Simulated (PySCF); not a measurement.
# Solvent effects on NMR parameters

Mapped SMILES: `[O:1]=[N+:2]([O-:3])[c:4]1[cH:5][cH:6][c:7]([F:8])[cH:9][cH:10]1` (H(Xn): hydrogen on atom n).

GIAO PBE0/pcSseg-1 in PySCF 2.14.0 with density-fitted response routines on one PBE0-D3(BJ)/def2-SVP conformer, non-relativistic, equivalent nuclei averaged. Solvents enter as an IEF-PCM continuum (chloroform with ε = 4.7, dimethylsulfoxide with ε = 46.8) around the gas-phase geometry. Shifts are referred to TMS, CFCl3 computed in the same medium.

In chloroform, δ in ppm: C7 175.9, C4 149.1, C5/C10 134.3, C6/C9 122.4, F8 -96.7, H(C5)/H(C10) 8.69, H(C6)/H(C9) 7.48. Dipole moment 3.85 D.

Question: How does each δ change in the more polar medium?

Answer: 
```tsv
atoms	environment	Δδ, dimethylsulfoxide
C7	aromatic carbon bearing fluorine	+0.6
C4	aromatic carbon bearing nitrogen	+0.5
C5/C10	aromatic CH	+0.5
C6/C9	aromatic CH	+0.7
F8	aryl fluorine	+0.5
H(C5)/H(C10)	hydrogen on an aromatic CH	+0.04
H(C6)/H(C9)	hydrogen on an aromatic CH	+0.09
```

Changes are relative to chloroform. The dipole moment becomes 4.08 D in dimethylsulfoxide.

Question: Which nuclei move most (in ppm), and what does the model miss?

Answer: C7 (aromatic carbon bearing fluorine, +0.6 ppm) and C6/C9 (aromatic CH, +0.7 ppm) in dimethylsulfoxide. A continuum only polarises the solute; specific hydrogen bonds, the anisotropy of aromatic solvents and changes of geometry or conformer are outside it.

Measured shifts for comparison: C7: 166.5 (CDCl3), 165.7 (DMSO-d6). Source: Viesser, Ducati, Tormena, Autschbach, PCCP 2018 (ESI).

Time and hardware: of two timed runs behind this (PBE0/pcSseg-1 NMR shielding; inputs of 14 atoms), the shorter took 22 s of wall time and the longer 25 s, on one thread of Arm Neoverse V1. The hosts were shared with other jobs.
